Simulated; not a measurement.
Worked example: BClF2 + GeH(CH3)2 → BF2 + GeH(CH3)2Cl

Gas-phase species: BClF2 (chlorodifluoroborane) `FB(F)Cl`, singlet; GeH(CH3)2, doublet; BF2 `F[B]F`, doublet; GeH(CH3)2Cl, singlet. A radical takes Cl: the energy is the difference in strength between the B–Cl bond broken and the Ge–Cl bond made.

Shapes, held fixed at every level: PBE0-D4/def2-TZVP. Programs: an electronic-structure code. The zero-point and thermal change to 298 K, harmonic and unscaled (PBE0-D4/def2-TZVP), is -0.4 kJ/mol.

At CCSD(T)/def2-TZVPP; 1 Eh = 2625.50 kJ/mol:

| species | energy (Eh) |
| --- | --- |
| BClF2 | -684.164417 |
| GeH(CH3)2 | -2155.845841 |
| BF2 | -224.306019 |
| GeH(CH3)2Cl | -2615.674524 |

Question: Work out ΔH(298 K) of the reaction at this level.

Answer: 
1. Products less reactants: (-224.306019) + (-2615.674524) − [(-684.164417) + (-2155.845841)] = 0.029715 Eh = +78.0 kJ/mol.
2. With the thermal change: +78.0 + (-0.4) = +77.6 kJ/mol.

Other levels give +74.7 (r2SCAN0-D4/def2-TZVPP) to +101.7 kJ/mol (CCSD(T)/def2-SVP). No measured value is set beside it here. Open shells run unrestricted. Relativity is left out for Ge. Outer-core shells of Ge are correlated, in sets that cover them unevenly.

Timing: 32 timed runs behind this (inputs of 3 to 11 atoms) needed 0.55 s to 4.5 min of wall time each (median 4.5 s), on 2 to 4 threads of Arm Neoverse V1 or Arm Neoverse V2 (where recorded). Some hosts were shared, so the times are rough. The program was a development build.
